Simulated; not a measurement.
One start relaxed at several levels (unnamed code in def2-TZVP with def2 ECPs; the program runs unrestricted): [tetraantimony]+, multiplicity 2.

```xyz
4

Sb     1.5978    -0.1759    -0.4810
Sb    -0.9152    -1.2455    -0.7063
Sb    -0.0886    -0.1144     1.6861
Sb    -0.5940     1.5358    -0.4988
```
Charge +1, spin multiplicity 2.

Bonds are judged by distance (1.2 times the sum of covalent radii, 1.32 for bridging hydrogen, 1.5 where pieces are held stiffly; atoms across a flat four-ring of two O, N, S or halogen bridges, and doubly bridged s-block atoms, are not joined).

The multiplicity alone is fixed; the levels may sit in different spatial states.

```
level         first stationary point  lowering from it (kcal/mol)  final structure  point group  Sb–Sb bonds (Å)  lowest mode (cm⁻¹)  rough cost (core-s, shared machine)
------------  ----------------------  ---------------------------  ---------------  -----------  ---------------  ------------------  -----------------------------------
PBE                          minimum                          0.0       same bonds          D2d   2.811 to 3.047                  97                                  500
r2SCAN                       minimum                          0.0       same bonds          D2d   2.787 to 3.021                 103                                  700
B3LYP (VWN5)                 minimum                          0.0       same bonds          D2d   2.811 to 3.059                  94                                  900
PBE0                         minimum                          0.0       same bonds          D2d                ?                   ?                                  600
```

### Question
Estimate the withheld PBE0 entries.

### Answer

- PBE0, Sb–Sb bonds (Å): 2.779 to 3.010
- PBE0, lowest mode (cm⁻¹): 102

No other multiplicity that converged ends lower. Spin–orbit coupling is left out, which matters for heavy atoms.
PBE: At the end point <S²> = 0.75.
r2SCAN, B3LYP (VWN5), PBE0: At the end point <S²> = 0.76.
